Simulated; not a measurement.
The numbers below are computed, except where a source is named.
At66+, 19 electrons, occupied as [Ar] 3d1. Level of theory: Dirac Kohn-Sham, PBE, spin-unpolarised, spherical densities, finite nucleus; open shells fill j = l - 1/2 first; Fermi nuclear charge, rms radius 5.5391 fm (a radial shooting solver on a logarithmic mesh with Libxc functionals).

Normalised radial functions P(r) = r R(r) (large component), r in bohr:

r           2p3/2    3p1/2
0.0006575  0.0078   0.0470
0.000816   0.0116   0.0577
0.001013   0.0174   0.0712
0.001257   0.0260   0.0881
0.00156    0.0387   0.1097
0.001936   0.0574   0.1373
0.002403   0.0849   0.1729
0.002982   0.1250   0.2190
0.003701   0.1828   0.2787
0.004593   0.2656   0.3559
0.005701   0.3824   0.4549
0.007075   0.5444   0.5803
0.008781   0.7647   0.7359
0.01081    1.0440   0.9153
0.01342    1.4133   1.1285
0.01665    1.8652   1.3554
0.02067    2.3855   1.5671
0.02565    2.9350   1.7149
0.03184    3.4430   1.7278
0.03951    3.8085   1.5210
0.04904    3.9185   1.0192
0.06086    3.6879   0.2008
0.07554    3.1102  -0.8498
0.09375    2.2916  -1.9114
0.1164     1.4302  -2.6673
0.1433     0.7487  -2.8484
0.1778     0.2985  -2.4165
0.2207     0.0872  -1.5988
0.2739     0.0173  -0.7972
0.3399     0.0021  -0.2841
0.4218     0.0001  -0.0673
0.5236     0.0000  -0.0096

2p3/2: eigenvalue -19219.3 eV, 0 radial nodes, <r> = 0.0606 bohr, 90 % of the charge inside 0.0983 bohr. 3p1/2: eigenvalue -8503.8 eV, 1 radial node at r = 0.0636 bohr, <r> = 0.146 bohr, 90 % of the charge inside 0.219 bohr.

Timing: the calculation behind this took 0.06 s on one thread (processor not recorded).
